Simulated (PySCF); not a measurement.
This PySCF input asks for the NMR shieldings of `InChI=1S/C5H12AsB/c6-7-5-3-1-2-4-5/h5,7H,1-4,6H2`; the geometry comes from GFN2-xTB.

```python
import basis_set_exchange as bse
import numpy as np
from pyscf import gto, dft
from pyscf.prop import nmr

atoms = """
As    3.346726   -0.111978   -0.348749
B     1.666435    0.866676   -0.798477
C     0.245238    0.199989   -0.703881
C    -0.919781    1.092002   -0.248818
C    -2.083053    0.112469   -0.091587
C    -1.443817   -1.208573    0.375305
C     0.072667   -1.032435    0.194707
H     4.069443    1.094822    0.175401
H     2.931153   -0.483854    1.042011
H     1.724524    1.932234   -1.293903
H     0.013302   -0.111618   -1.736056
H    -1.139655    1.891340   -0.955611
H    -0.675970    1.543407    0.715220
H    -2.831319    0.476454    0.611665
H    -2.573197   -0.030347   -1.056179
H    -1.813933   -2.044275   -0.218770
H    -1.686837   -1.417036    1.417079
H     0.542433   -0.842050    1.164201
H     0.545838   -1.917976   -0.235857
"""
names = dict.fromkeys(["As", "B", "C", "H"], "pcSseg-1")
basis = {el: gto.basis.parse(bse.get_basis(n, elements=[el], fmt="nwchem")) for el, n in names.items()}
mol = gto.M(atom=atoms, basis=basis, charge=0, verbose=0)
mf = dft.RKS(mol, xc="PBE0")
mf.grids.level = 2
mf.grids.alignment = dft.numint.BLKSIZE   # the property module wants whole blocks of grid points
mf.conv_tol = 1e-9
mf.kernel()

calc = nmr.RKS(mf)   # GIAO
C = mf.mo_coeff
Co = C[:, mf.mo_occ > 0]
resp = mf.gen_response(singlet=True, hermi=2)
def vind(x):   # induced exchange potential for any number of trial vectors
    d = np.einsum("pi,xij,qj->xpq", C, 2 * x.reshape(-1, C.shape[1], Co.shape[1]), Co, optimize=True)
    return np.einsum("xpq,pi,qj->xij", resp(d - d.transpose(0, 2, 1)), C, Co, optimize=True).ravel()
mo1, _ = nmr.rhf.solve_mo1(calc, with_cphf=vind)
sigma = calc.kernel(mo1)
for i, s in enumerate(sigma):   # ppm
    w = np.linalg.eigvalsh((s + s.T) / 2)
    print("%2d %-2s iso %8.1f  s11 %8.1f  s22 %8.1f  s33 %8.1f" % (i, mol.atom_pure_symbol(i), w.mean(), *w))
```

**Question.** What are the results?

**Answer.** 
```
 0 As iso   1814.6  s11   1671.4  s22   1780.5  s33   1992.0
 1 B  iso     -7.4  s11   -114.5  s22    -30.0  s33    122.4
 2 C  iso    134.9  s11    110.7  s22    133.4  s33    160.6
 3 C  iso    153.6  s11    122.2  s22    166.9  s33    171.6
 4 C  iso    157.4  s11    130.3  s22    166.5  s33    175.2
 5 C  iso    160.8  s11    130.1  s22    174.3  s33    178.1
 6 C  iso    153.3  s11    125.9  s22    163.8  s33    170.3
 7 H  iso     28.7  s11     21.6  s22     23.2  s33     41.3
 8 H  iso     28.7  s11     20.4  s22     26.5  s33     39.3
 9 H  iso     21.8  s11     13.2  s22     24.7  s33     27.5
10 H  iso     30.4  s11     26.0  s22     29.2  s33     35.9
11 H  iso     29.6  s11     24.7  s22     27.2  s33     37.0
12 H  iso     30.5  s11     25.9  s22     29.0  s33     36.5
13 H  iso     29.8  s11     24.9  s22     27.4  s33     37.1
14 H  iso     30.0  s11     24.7  s22     28.2  s33     37.3
15 H  iso     29.9  s11     24.4  s22     28.3  s33     37.0
16 H  iso     29.9  s11     24.4  s22     28.2  s33     37.1
17 H  iso     30.1  s11     23.9  s22     29.9  s33     36.3
18 H  iso     29.6  s11     23.9  s22     29.8  s33     35.0
```

These numbers come from an equivalent density-fitted implementation of the same equations, which agrees with the script to about 0.01 ppm for H and up to a few tenths of a ppm for heavy atoms, so last digits may differ.

Relativistic effects, spin–orbit coupling among them, are left out; they matter for As and for the light atoms bonded to it.

Size and cost of the density-fitted run: 203 basis functions, 120 s wall time (99 s CPU) on 1 thread of an Intel Xeon, shared host; peak memory 0.85 GiB.
